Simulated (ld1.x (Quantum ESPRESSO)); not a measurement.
# How hard is this Pa TM semilocal potential?

```json
{
  "Element": "Pa (Z = 91)",
  "Generator": "ld1.x (Quantum ESPRESSO) 7.5",
  "Type": "norm-conserving Troullier–Martins (semilocal form)",
  "Functional": "PBE",
  "Relativity": "scalar-relativistic",
  "Frozen core": "[Rn]",
  "Valence charge": "5",
  "Reference configuration": "5f3 6d0 7s2 7p0",
  "Partial waves": "7p (bound, empty): rc 4.20 bohr; 6d (bound, empty): rc 4.20 bohr; 5f (bound): rc 1.25 bohr; 7s (bound): rc 3.65 bohr",
  "Local potential": "the s channel",
  "Core correction": "Bessel-smoothed model core, default radius (core density twice the valence density)"
}
```

The pseudo-atom Hamiltonian at the reference potential is diagonalised in spherical Bessel functions j_l(qr) that vanish at 20 bohr, with q² up to the cutoff. All-electron valence levels (Ry): 7p -0.0805, 6d -0.1298, 5f -0.0173, 7s -0.2823.

**Question.** How do the lowest levels (Ry) of each channel move with the cutoff, and are there ghosts?

**Answer.**

```csv
cutoff (Ry),p #1,p #2,d #1,f #1,s #1,Σ f·Δε (mRy)
8,-0.0803,0.0456,-0.1289,0.0843,-0.2821,304.9
12,-0.0804,0.0455,-0.1298,0.0842,-0.2822,304.5
18,-0.0804,0.0455,-0.1298,0.0842,-0.2823,304.1
30,-0.0804,0.0455,-0.1298,0.0839,-0.2823,303.4
40,-0.0804,0.0455,-0.1298,0.0836,-0.2823,302.4
50,-0.0804,0.0455,-0.1298,0.0825,-0.2823,299.0
60,-0.0804,0.0455,-0.1298,0.0759,-0.2823,279.4
80,-0.0804,0.0455,-0.1298,0.0131,-0.2823,90.8
110,-0.0804,0.0455,-0.1298,-0.0145,-0.2823,8.0
140,-0.0804,0.0455,-0.1298,-0.0171,-0.2823,0.4
180,-0.0804,0.0455,-0.1298,-0.0172,-0.2823,0.1
400,-0.0804,0.0455,-0.1298,-0.0172,-0.2823,0.0
```

Result: no extra level below or beside the all-electron valence levels (p, d, f, s tested); the semilocal form is local in each channel, so this says nothing of the separable form that plane-wave codes build from it; 10 mRy is reached at 110 Ry and 1 mRy at 140 Ry.

Its largest configuration-test error is -3239 meV.

Run time: the run behind this took 1.9 s (wall time) on one thread (processor not recorded).
